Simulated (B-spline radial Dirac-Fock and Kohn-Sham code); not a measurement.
## Binding energies of Bh³³⁺

System: the Bh³³⁺ ion, configuration [Xe] 4f14 5d6 (predicted ground configuration); nuclear rms radius 5.9733 fm (A = 270).

Method: Dirac-Fock ΔSCF + Breit + QED. Computed with a radial finite-basis atomic code. Electron correlation is not included. Energies are counted from the vacuum level.

All terms are in eV, carry their sign (relaxation lowers the binding energy) and add up to the binding energy; ⟨r⟩ is the mean radius of the orbital in the initial state.

```tsv
subshell	−ε (Koopmans)	relaxation	Breit	self-energy	vacuum polarisation	binding energy	⟨r⟩ (bohr)
K	171256.8	-106.07	-828.76	-655.08	210.12	169877.0	0.011
L1	35070.7	-56.50	-113.00	-120.57	38.57	34819.2	0.044
L2	34039.6	-63.87	-187.83	-22.04	8.06	33773.9	0.035
L3	25642.9	-53.60	-85.86	-11.02	-1.03	25491.4	0.047
M1	10110.8	-26.89	-24.34	-28.15	9.28	10040.7	0.116
M2	9630.8	-28.94	-40.27	-5.94	2.17	9557.8	0.107
M3	7602.6	-23.70	-17.45	-3.18	-0.33	7558.0	0.130
M4	6869.4	-27.84	-16.75	1.48	-0.37	6825.9	0.111
M5	6505.5	-26.25	-11.30	0.63	-0.34	6468.2	0.117
N1	3558.6	-8.32	-6.56	-8.00	2.66	3538.3	0.247
N2	3329.3	-8.69	-10.75	-1.56	0.61	3308.9	0.244
N3	2749.4	-6.46	-4.16	-0.81	-0.12	2737.8	0.283
N4	2393.4	-7.10	-3.61	0.46	-0.12	2383.1	0.275
N5	2294.1	-6.50	-2.19	0.24	-0.11	2285.5	0.285
N6	1829.3	-7.73	-0.95	0.47	-0.09	1821.0	0.264
N7	1800.7	-7.40	-0.29	0.37	-0.09	1793.3	0.269
O1	1565.2	-1.36	-2.10	-2.50	0.83	1560.1	0.480
O2	1458.0	-1.39	-3.27	-0.46	0.19	1453.1	0.486
O3	1277.1	-0.97	-1.25	-0.24	-0.04	1274.6	0.548
O4,5	1101.0	-0.86	-0.75	0.11	-0.04	1099.5	0.582
```

For the deepest level, K (1s), the Breit terms make up -0.488 % of the binding energy, QED -0.262 % and orbital relaxation -0.062 %.

Going to the tabulated ground configuration of the next ion removes an electron from O4,5 (5d), computed at 1099.5 eV. NIST lists 1088 ± 5 eV as the ionisation energy of this species (theoretical), -11.48 eV from the computed value. Where a p, d or f shell is open in either ion the computed value averages over both j values and all terms, while the table refers to the lowest levels; that difference holds spin-orbit splitting (largest in heavy or highly charged ions), term energies where several electrons share open shells, and correlation, and it can reach 10 % or more.
